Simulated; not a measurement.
Molecular dynamics of H₁₈CO₉

The input (input.yaml):

```yaml
accuracy: low
crystal:
  lattice:
    - [6.918093, 0.0, 0.0]
    - [0.0, 6.918093, 0.0]
    - [0.0, 0.0, 6.918093]
  atoms:
    - { symbol: O, position: [0.02712313, 0.88665654, 0.1299795] }
    - { symbol: H, position: [0.05757303, 1.00975656, 0.06164233] }
    - { symbol: H, position: [0.10859756, 0.7889328, 0.06551058] }
    - { symbol: O, position: [0.98546907, 0.24840443, 0.45279438] }
    - { symbol: H, position: [0.86186717, 0.32566106, 0.43720708] }
    - { symbol: H, position: [1.00180356, 0.18481038, 0.32590951] }
    - { symbol: O, position: [0.66511956, 0.94691062, 0.64956668] }
    - { symbol: H, position: [0.69007363, 0.89221743, 0.51595175] }
    - { symbol: H, position: [0.78283854, 1.02027685, 0.67703366] }
    - { symbol: O, position: [0.16678398, 0.20241629, 0.95746233] }
    - { symbol: H, position: [0.11739559, 0.3314476, 0.92746174] }
    - { symbol: H, position: [0.21691073, 0.14728703, 0.82706627] }
    - { symbol: O, position: [0.30276969, 1.06627479, 0.64919733] }
    - { symbol: H, position: [0.44654448, 1.04526031, 0.63545393] }
    - { symbol: H, position: [0.25327656, 1.13749082, 0.5371831] }
    - { symbol: O, position: [0.50946344, 0.17201826, 0.13190761] }
    - { symbol: H, position: [0.37525877, 0.19153848, 0.07927018] }
    - { symbol: H, position: [0.59220663, 0.16868104, 0.01821903] }
    - { symbol: O, position: [0.64792853, 0.43220139, 0.40189004] }
    - { symbol: H, position: [0.6590403, 0.56542125, 0.34704804] }
    - { symbol: H, position: [0.58779313, 0.35158311, 0.29849091] }
    - { symbol: O, position: [0.70041465, 0.81154708, 0.29648233] }
    - { symbol: H, position: [0.60961059, 0.89637498, 0.22801243] }
    - { symbol: H, position: [0.83007508, 0.83858116, 0.2312482] }
    - { symbol: O, position: [0.27335152, 0.66626813, 0.90453124] }
    - { symbol: C, position: [0.37502809, 0.60931096, 0.76928607] }
    - { symbol: H, position: [0.38948551, 0.69767649, 0.63356863] }
    - { symbol: H, position: [0.44950129, 0.46367655, 0.77694802] }
basis:
  ecutwfc: 420.0
kpoints:
  mp_grid: { grid: [1, 1, 1] }
hamiltonian:
  xc: lda
scf:
  occupations: { method: fermi_dirac, width: 0.02 }
  lower_state_search: "off"
md:
  timestep: 0.75
  n_steps: 300
  ensemble: nvt_langevin
  temperature: 250.0
  initial_velocities: maxwell_boltzmann
  seed: 302822
  friction: 0.02
  masses: [{ species: H, mass: 2.014 }]
```

Launched with:

```bash
$ dft run input.yaml --threads 1 --pin off --max-ram 3072MiB --backend cpu --events-out ev --progress --plain --runs-dir out
```

It starts from a partly relaxed structure (largest force component 1.46 eV/Å).

Output, in part (step lines):

```
md step     0: t =     0.00 fs  T =   241.1 K  F+E_penalty+E_count = -5522.71006877 eV  E_kin = 0.872505 eV  (10 SCF iters)
md step     1: t =     0.75 fs  T =   233.2 K  F+E_penalty+E_count = -5522.68952115 eV  E_kin = 0.843838 eV  (8 SCF iters)
md step     2: t =     1.50 fs  T =   221.6 K  F+E_penalty+E_count = -5522.64270165 eV  E_kin = 0.802104 eV  (8 SCF iters)
md step     3: t =     2.25 fs  T =   197.8 K  F+E_penalty+E_count = -5522.58717397 eV  E_kin = 0.715722 eV  (8 SCF iters)
md step     4: t =     3.00 fs  T =   181.0 K  F+E_penalty+E_count = -5522.53823353 eV  E_kin = 0.655210 eV  (8 SCF iters)
md step     5: t =     3.75 fs  T =   177.0 K  F+E_penalty+E_count = -5522.50144499 eV  E_kin = 0.640471 eV  (6 SCF iters)
md step     6: t =     4.50 fs  T =   153.3 K  F+E_penalty+E_count = -5522.47799652 eV  E_kin = 0.554682 eV  (6 SCF iters)
md step     7: t =     5.25 fs  T =   157.6 K  F+E_penalty+E_count = -5522.46501012 eV  E_kin = 0.570402 eV  (7 SCF iters)
[... lines left out ...]
md step   300: t =   225.00 fs  T =   308.7 K  F+E_penalty+E_count = -5522.48787982 eV  E_kin = 1.117289 eV  (8 SCF iters)
```

The steps, from the saved trajectory:

```json
{"time (fs)": "0.0", "T (K)": "241", "potential energy less start (eV)": "0.000"}
{"time (fs)": "7.5", "T (K)": "171", "potential energy less start (eV)": "0.293"}
{"time (fs)": "15.0", "T (K)": "162", "potential energy less start (eV)": "0.405"}
{"time (fs)": "22.5", "T (K)": "177", "potential energy less start (eV)": "0.553"}
{"time (fs)": "30.0", "T (K)": "265", "potential energy less start (eV)": "0.377"}
{"time (fs)": "37.5", "T (K)": "246", "potential energy less start (eV)": "0.358"}
{"time (fs)": "45.0", "T (K)": "206", "potential energy less start (eV)": "0.504"}
{"time (fs)": "52.5", "T (K)": "224", "potential energy less start (eV)": "0.553"}
{"time (fs)": "60.0", "T (K)": "198", "potential energy less start (eV)": "0.644"}
{"time (fs)": "67.5", "T (K)": "277", "potential energy less start (eV)": "0.512"}
{"time (fs)": "75.0", "T (K)": "288", "potential energy less start (eV)": "0.587"}
{"time (fs)": "82.5", "T (K)": "307", "potential energy less start (eV)": "0.576"}
{"time (fs)": "90.0", "T (K)": "296", "potential energy less start (eV)": "0.631"}
{"time (fs)": "97.5", "T (K)": "299", "potential energy less start (eV)": "0.488"}
{"time (fs)": "105.0", "T (K)": "293", "potential energy less start (eV)": "0.446"}
{"time (fs)": "112.5", "T (K)": "291", "potential energy less start (eV)": "0.353"}
{"time (fs)": "120.0", "T (K)": "263", "potential energy less start (eV)": "0.447"}
{"time (fs)": "127.5", "T (K)": "281", "potential energy less start (eV)": "0.569"}
{"time (fs)": "135.0", "T (K)": "262", "potential energy less start (eV)": "0.626"}
{"time (fs)": "142.5", "T (K)": "309", "potential energy less start (eV)": "0.351"}
{"time (fs)": "150.0", "T (K)": "282", "potential energy less start (eV)": "0.331"}
{"time (fs)": "157.5", "T (K)": "282", "potential energy less start (eV)": "0.408"}
{"time (fs)": "165.0", "T (K)": "290", "potential energy less start (eV)": "0.281"}
{"time (fs)": "172.5", "T (K)": "315", "potential energy less start (eV)": "0.030"}
{"time (fs)": "180.0", "T (K)": "369", "potential energy less start (eV)": "0.033"}
{"time (fs)": "187.5", "T (K)": "248", "potential energy less start (eV)": "0.369"}
{"time (fs)": "195.0", "T (K)": "288", "potential energy less start (eV)": "0.246"}
{"time (fs)": "202.5", "T (K)": "282", "potential energy less start (eV)": "0.224"}
{"time (fs)": "210.0", "T (K)": "310", "potential energy less start (eV)": "0.051"}
{"time (fs)": "217.5", "T (K)": "278", "potential energy less start (eV)": "0.155"}
{"time (fs)": "225.0", "T (K)": "309", "potential energy less start (eV)": "0.222"}
```

All steps were run. The mean temperature of the second half is 19 % above the set value. A run of 0.23 ps of so small a system gives no equilibrium averages. Limits of this set-up: coarse k mesh, low accuracy level.

Mean squared displacements from the first frame to the last, about the centre of mass: O 0.42 Å², H 0.65 Å², C 0.30 Å².

Last frame:

```xyz
28
Lattice="6.9181 0.0000 0.0000 0.0000 6.9181 0.0000 0.0000 0.0000 6.9181" Properties=species:S:1:pos:R:3
O -0.135 5.697 0.868
H 0.210 6.545 0.653
H 0.479 5.187 0.314
O 7.293 1.411 2.739
H 6.418 1.840 2.716
H 7.567 1.291 1.801
O 4.046 7.566 4.274
H 4.290 6.785 3.706
H 4.346 8.419 3.871
O 1.147 1.356 7.039
H 1.045 2.284 6.870
H 1.180 0.841 6.094
O 1.397 7.099 4.827
H 2.364 7.240 4.522
H 0.850 7.601 4.029
O 3.580 0.996 0.844
H 2.630 1.277 0.488
H 4.091 0.695 0.102
O 4.816 2.402 2.759
H 5.072 3.330 2.544
H 4.292 2.038 1.954
O 4.589 5.470 2.601
H 4.078 5.953 1.943
H 5.503 5.582 2.177
O 1.631 4.136 6.355
C 2.479 4.620 5.646
H 2.530 5.649 5.393
H 3.229 3.944 5.181
```

The run took 2.5 min on 1 thread of Intel(R) Xeon(R) 6975P-C (Granite Rapids), on a shared host, peak memory 0.42 GiB.
